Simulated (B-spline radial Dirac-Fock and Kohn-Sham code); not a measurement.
## Binding energies of Sc³⁺

System: Sc³⁺, configuration 1s2 2s2 2p6 3s2 3p6, inside a Watson sphere of charge -3 and radius 2 Å (a model of the Madelung potential; inside it an electron's potential energy is raised by 21.6 eV); nuclear rms radius 3.5459 fm (A = 45).

Input of the calculation (task.json; shells as n, l, electrons):

```json
{"items": [{
  "Z": 21,
  "q": 3,
  "cfg": [[1, 0, 2], [2, 0, 2], [2, 1, 6], [3, 0, 2], [3, 1, 6]],
  "A": 45,
  "rrms": 3.5459,
  "watson": [-3, 2.0],
  "do": ["binding"]
}]}
```

Command: `python xray_run.py task.json out`

Calculated with a radial finite-basis atomic code, using relaxed Dirac-Fock hole states (ΔSCF) with Breit and QED corrections and a finite nucleus. Correlation energy is missing from these numbers. Energies are counted from the vacuum level.

All terms are in eV, carry their sign (relaxation lowers the binding energy) and add up to the binding energy; ⟨r⟩ is the mean radius of the orbital in the initial state.

```
  subshell  −ε (Koopmans)  relaxation  Gaunt  retardation    QED  binding energy  ⟨r⟩ (bohr)
    K (1s)         4552.0      -31.37  -4.11         0.23  -1.72          4515.0       0.073
   L1 (2s)          535.7       -9.20  -0.21         0.00  -0.16           526.2       0.341
L2 (2p1/2)          441.5      -10.50  -0.41         0.04   0.03           430.6       0.304
L3 (2p3/2)          436.7      -10.38  -0.26         0.04   0.02           426.2       0.307
   M1 (3s)          80.16       -1.18  -0.02         0.00  -0.02           78.94       1.056
M2 (3p1/2)          52.42       -1.14  -0.04         0.00   0.00           51.25       1.130
M3 (3p3/2)          51.84       -1.12  -0.02         0.00   0.00           50.71       1.137
```

For the deepest level, K (1s), the Breit terms make up -0.086 % of the binding energy, QED -0.038 % and orbital relaxation -0.695 %.
